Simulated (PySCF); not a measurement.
Static response to an electric field

Species: cyclo-(H2SnNMe)2, C₂H₁₀N₂Sn₂.
Cartesian coordinates in Å at the PBE0-D3(BJ)/def2-SVP level; atoms count from 1:
```xyz
16
C2H10N2Sn2 angstrom
Sn     1.3611   -0.0168    0.7135
H      2.1249    1.4931    1.0650
H      2.3389   -1.3207    1.2684
N     -0.6236   -0.1527    1.2099
C     -1.2829    0.1037    2.4617
Sn    -1.3640   -0.1288   -0.7010
H     -2.2854   -1.5167   -1.1365
H     -2.1942    1.3080   -1.1837
N      0.6251   -0.2282   -1.1881
C      1.2790   -0.0412   -2.4546
H     -0.7135   -0.3142    3.3122
H     -2.2749   -0.3823    2.5047
H     -1.4469    1.1782    2.6886
H      2.2901   -0.4883   -2.4589
H      1.4007    1.0185   -2.7629
H      0.7313   -0.5456   -3.2718
```

Level: B3LYP/def2-SVPD (PySCF), static field, nuclei fixed, core orbitals frozen in the response. The polarisability tensor in these axes (au):

```
x   136.02   0.87   5.12
y     0.87 103.18   1.06
z     5.12   1.06 128.84
```

Question: Give the principal values, the mean and the anisotropy Δα = √{½[(α1 − α2)² + (α2 − α3)² + (α1 − α3)²]}.

Answer: Principal values 103.12, 126.19 and 138.73 au; mean 122.68 au = 18.18 Å³ = 20.23 × 10⁻⁴⁰ C²·m²/J; Δα = 31.29 au (26 % of the mean).

Question: What is the dipole moment, and where does it point?

Answer: (0.00, 0.36, -0.01) D, 0.36 D in size, pointing from the negative to the positive side. Measured along this direction, the outermost atoms are H7 at the negative end and H2 at the positive end.

Question: Sum over states: ᾱ = Σ f/ω², ω in Eh. What share falls to these 10 lowest TDDFT singlets (eV, f)? 3.45, 0.0014; 3.83, 0.0009; 4.30, 0.0005; 4.77, 0.0045; 4.84, 0.0649; 4.86, 0.0004; 5.02, 0.0029; 5.25, 0.0000; 5.43, 0.0003; 5.44, 0.0005.

Answer: They add up to 2.47 au, 2.0 % of the 122.68 au; the largest single term is 2.05 au, from the state at 4.84 eV. Terms in order: 0.09, 0.04, 0.02, 0.15, 2.05, 0.01, 0.08, 0.00, 0.01, 0.01 au. Higher excitations give the rest. The strengths listed sum to 0.076.

Question: Give the principal axes and the span of the nuclei along them.

Answer: Largest value along (0.89, 0.04, 0.46), where the nuclei span 5.22 Å; middle along (-0.46, 0.02, 0.89), 6.52 Å; least along (-0.02, 1.00, -0.04), 2.83 Å. The strongest response doesn't lie along the longest of the three spans.

Question: In a dilute gas of rigid molecules at 500 K, how does the orientational term μ²/3kT compare with the electronic polarisability?

Answer: In Gaussian units μ²/3kT = 0.62 Å³ against 18.18 Å³, a ratio of 0.03; the Debye molar polarisation (4π/3)N_A(α + μ²/3kT) is 47.4 cm³/mol, leaving out the vibrational part.

Question: Find the Langevin capture rate constant for NO+ (29.998 u) meeting this molecule (301.889 u), k = 2.342 × 10⁻⁹ cm³/s × √(α in Å³ / reduced mass in u).

Answer: The reduced mass is 27.29 u, so k = 1.91 × 10⁻⁹ cm³/s. The formula leaves out the permanent dipole, which adds to the capture rate.

Isolated species at its PBE0-D3(BJ)/def2-SVP geometry (one conformer only). Atoms past krypton carry effective core potentials; spin–orbit coupling is left out.

These values come from a run that also computed excited states and ΔSCF ions. On Arm Neoverse V1, one thread, on a shared host, this took 3.4 min of wall time (grids of density and orbitals included) and 1.2 GiB of memory at its peak.
